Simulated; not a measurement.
The numbers below are computed, except where a source is named.
Neutral meitnerium, 109 electrons, occupied as [Rn] 5f14 6d6 7s2 7d1 (a chosen configuration; the ground configuration is not known). Level of theory: Dirac Kohn-Sham, LDA (Slater exchange, Perdew-Wang correlation), spin-unpolarised, spherical densities, finite nucleus; open shells fill j = l - 1/2 first; Fermi nuclear charge, rms radius 6.02 fm (estimated from 0.836 A^(1/3) + 0.57 fm) (a radial shooting solver on a logarithmic mesh with Libxc functionals).

X-ray form factor f0, the Fourier transform of the density (f0(0) = 109):

sin(theta)/lambda (1/angstrom)  f0 (electrons)
0.05                                   106.807
0.1                                    103.269
0.15                                    98.582
0.2                                     93.425
0.25                                    88.307
0.3                                     83.438
0.4                                     74.627
0.5                                     67.030
0.6                                     60.561
0.8                                     50.494
1                                       43.260
1.25                                    36.702
1.5                                     31.687
2                                       23.860

The calculation behind this took 0.28 s of wall time on one thread (processor not recorded).
